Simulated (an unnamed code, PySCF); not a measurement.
**Exercise with solution: transport gap, exciton binding and injection barriers**

C2H4N2OSi, SMILES O[Si@H]1C=NC=N1.

Geometry: r2SCAN-D4/def2-SVP. The structure was generated by enumeration; whether it is a known compound was not checked. One conformer was computed; it need not be the lowest.

Gas-phase, vertical values: ionisation energy 9.23 eV and electron affinity 0.83 eV from ΔSCF with PBE/def2-SVPD (unnamed code); S1 2.66 eV and T1 2.23 eV from TDA-PBE/def2-SVPD (PySCF). Assume, for the exercise, a film of permittivity 3.0, a cavity radius of 5.0 Å and electrodes of work function 5.0 eV (anode) and 3.6 eV (cathode), with aligned vacuum levels.

### Question
Work out the fundamental gap and exciton binding energy in the gas phase, the levels in the film by Born's model, the injection barriers and the thermal weight of S1 against T1 at 298 K.

### Answer

Fundamental gap IE − EA = 8.40 eV; exciton binding = gap − S1 = 5.74 eV.
Born polarisation P = (14.3996 eV Å / 2r)(1 − 1/ε) = 0.96 eV. Film: IE = 8.27 eV, EA = 1.79 eV, transport gap 6.48 eV; with S1 unchanged the binding falls to 3.82 eV.
Hole barrier IE − Φ(anode) = 3.27 eV; electron barrier Φ(cathode) − EA = 1.81 eV (a negative value means no barrier, and the level would pin).
ΔE(ST) = S1 − T1 = 0.43 eV, and the triplet has three sublevels, so the ratio S1/T1 is (1/3) exp(−ΔE/kT) = 1.8e-8 with kT = 0.02569 eV: too wide a gap for thermal return to the singlet. All inputs carry the errors of their functional, and relaxed states would shift them.
